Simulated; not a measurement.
Values are calculated unless marked as measured or tabulated.
All-electron atom: Rn XV in [Kr] 4d10 4f14 5s2 5p5 5d5 (not the ground configuration).

Code: a radial shooting solver on a logarithmic mesh with Libxc functionals. Model: non-relativistic Kohn-Sham, PBE, spin-polarised, spherical densities, point nucleus; open shells are filled with parallel spins first (spin-orbit coupling, left out, can overturn this in heavy ions); relativity is left out, which matters for an element this heavy.

Energy parts (hartree):
| part | energy |
|---|---|
| total | -21806.9647 |
| kinetic | 21802.7161 |
| electron-nucleus | -51133.9907 |
| Hartree | 7906.0742 |
| exchange-correlation | -381.7643 |

Orbitals (lengths in bohr, moments of r in powers of bohr):
orbital  occ.  eigenvalue (hartree)      <r>
1s up       1             -3216.622  0.01759
1s down     1             -3216.614  0.01759
2s up       1             -556.6042  0.07383
2s down     1             -556.5602  0.07383
2p up       3             -537.4228  0.06231
2p down     3             -537.3855  0.06231
3s up       1             -143.0330   0.1849
3s down     1             -143.0111   0.1849
3p up       3             -133.8048   0.1756
3p down     3             -133.7821   0.1756
3d up       5             -116.5869   0.1527
3d down     5             -116.5542   0.1527
4s up       1             -40.73468   0.3994
4s down     1             -40.69729   0.3993
4p up       3             -36.59328   0.4004
4p down     3             -36.55242   0.4002
4d up       5             -28.91547   0.4003
4d down     5             -28.86650   0.3998
4f up       7             -18.39482   0.3958
4f down     7             -18.33977   0.3946
5s up       1             -14.82412   0.8237
5s down     1             -14.54282   0.8218
5p up       3             -13.25166   0.8569
5p down     2             -12.96573   0.8559
5d up       5             -10.49548   0.9373
5d down     0             -10.21022   0.9402

The highest occupied level is 5d up at -285.60 eV. The density falls to 0.001 e/bohr^3 at r = 2.09 bohr. The electron density at the nucleus is 4.58e+05 e/bohr^3. The spin density at the nucleus is -6.263 e/bohr^3 (1s -0.733, 2s -0.902, 3s -0.775, 4s 0.729, 5s -4.583). Virial ratio -V/T = 2.00019. Spin moment in Bohr magnetons: 6. Summed over all electrons, <r^2> = 16.99 bohr^2, which gives a Langevin (diamagnetic) susceptibility term of -13.5 x 10^-6 cm^3/mol.

Time and hardware: the run behind this took 0.25 s of wall time on one thread (processor not recorded).
